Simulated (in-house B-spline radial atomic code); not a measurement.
Inner levels of oganesson as electrons are removed. A shift is the extra binding of the orbital against the neutral atom ([Rn] 5f14 6d10 7s2 7p6). Computed with an all-electron radial atomic-structure program (B-spline basis): non-relativistic Hartree-Fock, average of the configuration, point nuclei.

For ions that NIST doesn't list, the configuration is carried over from the isoelectronic series.

This level leaves out relativity, spin-orbit splitting included, which matters for heavy ions.

```
  ion           configuration  shift of 1s (eV)  shift of 3d (eV)  shift of 3p (eV)  radius of 1s (bohr)  radius of 3d (bohr)  radius of 3p (bohr)  Σ<r²> (bohr²)  change of density at nucleus (bohr⁻³)
Og49+           [Xe] 4f14 5d1           1887.82           1849.23           1839.03             0.012794              0.10477              0.12194         4.6031                                 514.86
Og50+               [Xe] 4f14           1956.61           1913.87           1902.93             0.012794              0.10475              0.12191         4.3319                                 584.36
Og51+  [Kr] 4d10 4f14 5s2 5p5           2027.86           1978.77           1966.88             0.012794              0.10473               0.1219         4.0698                                 657.92
Og52+  [Kr] 4d10 4f14 5s2 5p4           2099.76           2044.16            2031.3             0.012794              0.10471              0.12188         3.8116                                 732.47
Og53+  [Kr] 4d10 4f14 5s2 5p3            2172.3           2110.06           2096.21             0.012794              0.10469              0.12186         3.5573                                 808.04
Og54+  [Kr] 4d10 4f14 5s2 5p2           2245.48           2176.45           2161.59             0.012794              0.10466              0.12184         3.3066                                 884.59
Og55+  [Kr] 4d10 4f14 5s2 5p1            2319.3           2243.34           2227.45             0.012793              0.10464              0.12182         3.0595                                 962.16
Og56+      [Kr] 4d10 4f14 5s2                 ?                 ?                 ?                    ?                    ?                    ?              ?                                      ?
Og57+      [Kr] 4d10 4f14 5s1           2467.23           2378.33           2360.45             0.012793              0.10459              0.12178         2.5778                                 -652.7
Og58+          [Kr] 4d10 4f14            2541.3            2446.4           2427.57             0.012793              0.10457              0.12176         2.3429                               -2379.25
Og59+          [Kr] 4d10 4f13           2658.72           2563.21           2543.04             0.012793               0.1045              0.12169         2.2666                               -2267.31
Og60+          [Kr] 4d10 4f12                 ?                 ?                 ?                    ?                    ?                    ?              ?                                      ?
Og61+          [Kr] 4d10 4f11                 ?                 ?                 ?                    ?                    ?                    ?              ?                                      ?
Og62+          [Kr] 4d10 4f10            3019.3           2921.21           2896.62             0.012793              0.10428              0.12144         2.0481                               -1918.21
Og63+           [Kr] 4d10 4f9           3142.26           3043.05           3016.84             0.012793               0.1042              0.12135         1.9785                               -1797.42
Og64+           [Kr] 4d10 4f8            3266.6           3166.12           3138.23             0.012793              0.10412              0.12127         1.9105                               -1674.41
```

(1) Fill in the row of Og56+.

(2) Fill in the row of Og60+.

(3) Fill in the row of Og61+.

Results:

(1) shift of 1s (eV): 2393.75; shift of 3d (eV): 2310.73; shift of 3p (eV): 2293.78; radius of 1s (bohr): 0.012793; radius of 3d (bohr): 0.10462; radius of 3p (bohr): 0.1218; Σ<r²> (bohr²): 2.816; change of density at nucleus (bohr⁻³): 1040.73.

(2) shift of 1s (eV): 2777.53; shift of 3d (eV): 2681.29; shift of 3p (eV): 2659.71; radius of 1s (bohr): 0.012793; radius of 3d (bohr): 0.10443; radius of 3p (bohr): 0.12161; Σ<r²> (bohr²): 2.1921; change of density at nucleus (bohr⁻³): -2153.15.

(3) shift of 1s (eV): 2897.72; shift of 3d (eV): 2800.62; shift of 3p (eV): 2777.57; radius of 1s (bohr): 0.012793; radius of 3d (bohr): 0.10436; radius of 3p (bohr): 0.12152; Σ<r²> (bohr²): 2.1192; change of density at nucleus (bohr⁻³): -2036.79.

Time and hardware: 17 timed runs behind this took 0.05 to 0.23 s of wall time each (median 0.09 s), on one thread (processor not recorded).
